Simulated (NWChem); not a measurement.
```tsv
	SMILES	formula	geometry optimised at
A	[OH][In]([OH])[SH]	InH3SO2	PBE0/def2-SVP
B	[NH2][Sn][F]	SnNH2F, singlet	PBE-D3(BJ)/def2-SVP
C	OB1OCCO1	C2H5BO3	B3LYP/6-31G* (spherical d)
D	[CH3][SnH2][OH]	CH6OSn	PBE0/def2-SVP
```

Rank by dipole moment, lowest first, as NWChem gives it at LC-BLYP (range parameter 0.33 per bohr)/def2-SVP; def2 core potentials past Kr. Flexible species stand in one conformer each, which need not be the lowest.

A (0.67 D), D (2.17 D), C (2.53 D), B (2.85 D)
